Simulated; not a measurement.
Reactions of C$_{2}$H$_{8}$B$_{2}$, SMILES `CBBC`.

Calculated with an electronic-structure code (gas phase, PBE0-D4/def2-TZVP geometries, no zero-point term in ΔE). CCSD(T)/CBS is the MP2 limit (def2-TZVPP, def2-QZVPP) plus CCSD(T) − MP2 in def2-TZVPP, frozen cores. This one scheme is used for every species. Functionals use def2-TZVPP. For Ge outer-core shells are correlated without core-valence functions, which leaves a few kJ/mol of doubt a bond. Scalar relativity is left out up to krypton. One conformer a species, not always the lowest. Close contacts that the SMILES don't draw, and that count in the energies: H···B 1.32 Å in `CB[BH][AlH][NH2]`.

| reaction | ωB97M-V (kcal/mol) | PBE0-D4 (kcal/mol) | CCSD/CBS(def2) (kcal/mol) |
| --- | --- | --- | --- |
| `CBBC` + `CCN` → ethylmethylamine + `BBC` | 17.2 | 17.5 | 17.0 |
| `CBBC` + `[F][AlH2]` → `C[BH][AlH][F]` + `BC` | 5.9 | 5.9 | 5.2 |
| `CBBC` + `[NH2][AlH][CH2][SiH3]` → `CB[BH][AlH][NH2]` + `CC[SiH3]` | 6.9 | 3.4 | 8.6 |
| `CBBC` + `CN(C)[SiH2]O` → `CBN(C)C` + `CB[SiH2]O` | -16.2 | -17.4 | -16.3 |
| `CBBC` + `[NH2][AlH2]` → `CB[BH][AlH][NH2]` + CH₄ | -10.6 | -14.1 | -8.5 |
| `CBBC` + `[NH2][AlH][N]([SiH3])[SiH3]` → `CB[BH][AlH][NH2]` + `CN([SiH3])[SiH3]` | 35.3 | 31.1 | 38.0 |
| `CBBC` + `COBCl` → `CBCl` + `CBBOC` | 1.9 | 2.0 | 1.8 |
| `CBBC` + `C[O][Ge]([OH])([O]C)[O]C` → `C[O][Ge]([O]C)([O]C)[O]C` + `BBC` | 24.2 | 24.8 | 24.1 |
| `CBBC` + `[SH][GeH3]` → `CB[S][GeH3]` + `BC` | -25.4 | -24.6 | -25.2 |
| `CBBC` + H₂ → `BC` + `BC` | -7.0 | -4.8 | -7.7 |

Question: Give the CCSD(T)/CBS values in the same order. (An estimate is asked.)

Answer: Computed: 17.1, 5.3, 5.5, -17.0, -12.1, 34.7, 1.6, 24.2, -26.0, -6.6 kcal/mol.

Largest T1 diagnostic: 0.013, for `CBBOC`.

Wall times of runs on species here (2 to 21 atoms): PBE0-D4/def2-TZVPP single point (25 runs), 0.05 to 6 s each on 2 to 5 threads, plus one NVIDIA H100 GPU for 2 of the runs; PBE0-D4/def2-TZVP vibrational analysis (21 runs), 0.15 s to 4 min each on 2 to 4 threads, plus one NVIDIA H100 GPU for one of the runs. They ran on various AMD EPYC, Arm Neoverse and Intel Xeon processors (where recorded). Some hosts and some GPUs were shared, so the times are rough. The program was a development build.
